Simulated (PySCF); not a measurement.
**Vibration and rotation of ThN**

ROHF-CCSD(T) constants of ThN, doublet, about 0.3 electrons in the 5f shell (Mulliken) (PySCF, spin-free X2C with a Gaussian nucleus, basis sets Th ANO-RCC-VDZP, N ANO-RCC-VDZP; masses 232.0380 and 14.0031 u):

| Quantity | Value |
| --- | --- |
| ωe | 899.9 cm⁻¹ |
| ωexe | 3.55 cm⁻¹ |
| Be | 0.36255 cm⁻¹ |
| αe | 0.00188 cm⁻¹ |
| D (centrifugal) | 2.35e-07 cm⁻¹ |
| De to Th (6d2 7s2) + N | 5.62 eV |

Q: Give the vibrational terms G(v) and spacings up to v = 6.

A: G(v) = ωe(v+½) − ωexe(v+½)².

| v | G(v) (cm⁻¹) | G(v) − G(v−1) | Bv (cm⁻¹) |
| --- | --- | --- | --- |
| 0 | 449.1 |  | 0.3616 |
| 1 | 1341.9 | 892.8 | 0.3597 |
| 2 | 2227.6 | 885.7 | 0.3579 |
| 3 | 3106.2 | 878.6 | 0.3560 |
| 4 | 3977.7 | 871.5 | 0.3541 |
| 5 | 4842.1 | 864.4 | 0.3522 |
| 6 | 5699.4 | 857.3 | 0.3503 |

Q: How well does the Morse estimate ωe²/(4ωexe) reproduce De, and what is D0?

A: It gives 7.07 eV, 126 % of the computed De. D0 = De − G(0) = 5.62 − 0.06 = 5.56 eV.

Correlated steps freeze 35 core orbitals. Correlated levels converge slowly with the basis: in double zeta they bind strong bonds too weakly, by up to about 1 eV, and carry superposition errors of some tenths. Spin–orbit coupling is left out, which matters for elements this heavy, above all for dissociation energies. With d or f electrons several states lie close, and the lowest PBE0 determinant need not be the measured ground state.
